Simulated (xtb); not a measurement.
Here is a job for xtb.
```
$ xtb mol.xyz --gfn 2 --chrg 1 --opt vtight --json

# file mol.xyz
5

C      0.77300774    -0.09321750     0.01303247
C     -0.42828268     0.03388656    -0.01416154
H      1.87863981    -0.25531085     0.02750232
H     -1.01321588     1.04534154    -0.05271225
H     -1.23710225    -0.69962814    -0.03728354
```

### Question
What does this run give for the total energy at the end of the optimisation, HOMO-LUMO gap?

### Answer

```yaml
total_energy_at_the_end_of_the_optimisation: -5.2003 Eh
HOMO-LUMO gap: 3.70 eV
```
